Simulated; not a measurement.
One change: `OC(F)[SiH2]S` becomes `OC(F)[TeH]`.

PBE0-D4/def2-TZVP geometries, multiplicity 1. Each molecule was computed in one conformer, which needn't be the lowest.

Elements past krypton have def2 core potentials.

```json
{"property": "HOMO energy (PBE0/def2-TZVPP) / eV", "`OC(F)[SiH2]S`": "-7.91"}
{"property": "HOMO energy (ωB97M-V/def2-TZVPP) / eV", "`OC(F)[SiH2]S`": "-10.11"}
{"property": "HOMO–LUMO gap (PBE0/def2-TZVPP) / eV", "`OC(F)[SiH2]S`": "7.77"}
{"property": "size of the dipole moment (ωB97M-V/def2-TZVPP) / D", "`OC(F)[SiH2]S`": "1.46"}
{"property": "HOMO energy (PBE/def2-TZVPP) / eV", "`OC(F)[SiH2]S`": "-6.60"}
{"property": "HOMO–LUMO gap (ωB97M-V/def2-TZVPP) / eV", "`OC(F)[SiH2]S`": "11.65"}
```

**Question.** What does the change do to each property? (An estimate is asked.)

**Answer.** Computed: 
```csv
property,`OC(F)[TeH]`,shift
HOMO energy (PBE0/def2-TZVPP) / eV,-6.61,1.30
HOMO energy (ωB97M-V/def2-TZVPP) / eV,-8.74,1.37
HOMO–LUMO gap (PBE0/def2-TZVPP) / eV,5.48,-2.29
size of the dipole moment (ωB97M-V/def2-TZVPP) / D,0.75,-0.71
HOMO energy (PBE/def2-TZVPP) / eV,-5.54,1.06
HOMO–LUMO gap (ωB97M-V/def2-TZVPP) / eV,9.46,-2.19
```

With PBE0 the HOMO rises by 1.30 eV and the LUMO falls by 1.00 eV, so the gap narrows by about 2.30 eV. PBE moves the HOMO by 1.06 eV and ωB97M-V by 1.37 eV. Dipoles are sizes alone; their direction can turn.

Spin–orbit coupling is left out; it splits and shifts lone-pair levels of the heavy atoms by tenths of an eV.

Positive LUMOs are unbound, so they and the gaps depend on the basis.

Wall times of runs on species here (7 to 10 atoms): PBE0-D4/def2-TZVPP single point (2 runs), 2 to 2.5 s each on 2 to 4 threads; B97M-V/def2-TZVPP single point, 6 s on 2 threads; wB97M-V/def2-TZVPP single point (2 runs), 7 to 9.5 s each on 2 to 4 threads; PBE0-D4/def2-TZVP relaxation (2 runs), 24 to 30 s each on 2 to 4 threads; PBE0-D4/def2-TZVP vibrational analysis, 65 s on 2 threads. They ran on AMD EPYC 9R14 or Arm Neoverse V2. The hosts were shared with other jobs. The program was a development build.
